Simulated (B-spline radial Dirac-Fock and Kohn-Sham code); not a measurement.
# Auger decay of the 4s hole in Rn⁴⁺

System: the Rn⁴⁺ ion, configuration [Xe] 4f14 5d10 6s2 6p2.

The computed values come from an atomic code on a B-spline grid: independent-particle radiative and Coulomb Auger rates from relativistic LDA hole-state orbitals, with Dirac-Fock energies. Kinetic energies are configuration averages from the vacuum level; the two-hole energies are estimated from single-hole states.

```
transition  kinetic energy (eV)  width (meV)  share (%)
   N1-N3O1                 6.96          828        6.4
   N1-N2O4                21.83         1170        9.0
   N1-N2O5                26.47         1860       14.4
   N1-N3O2                61.83         1000        7.8
   N1-N2P1                62.48          162        1.3
   N1-N3O3                96.36         1010        7.8
   N1-N3O4                179.0          872        6.7
   N1-N3O5                184.0         1090        8.4
   N1-N3P1                219.8          153        1.2
   N1-N4O1                239.3          310        2.4
   N1-N5N6                243.0          112        0.9
   N1-N5N7                252.1          128        1.0
   N1-N5O1                268.6          436        3.4
   N1-N4O2                294.6          103        0.8
   N1-N5O2                323.6          173        1.3
   N1-N4O3                328.4          125        1.0
   N1-N5O3                357.9          143        1.1
   N1-N6N6                549.1          161        1.2
   N1-N6N7                555.1          311        2.4
   N1-N7N7                562.8          265        2.1
   N1-N6O1                574.4          360        2.8
   N1-N7O1                581.2          467        3.6
   N1-N6O3                663.6          200        1.5
   N1-N7O3                670.5          214        1.7
```

Coster-Kronig rates are the weakest part of this model and often come out 1.5 to 2.5 times too large. Channels within a few eV of threshold rest on estimated energies and may be closed in reality. The listed channels hold 90 % of the non-radiative rate. Summed by principal shells, of 12.9 eV in all: NNO 82.6 %, NNN 8.8 %, NNP 6.1 %, NOO 2.1 %, NOP 0.3 %.
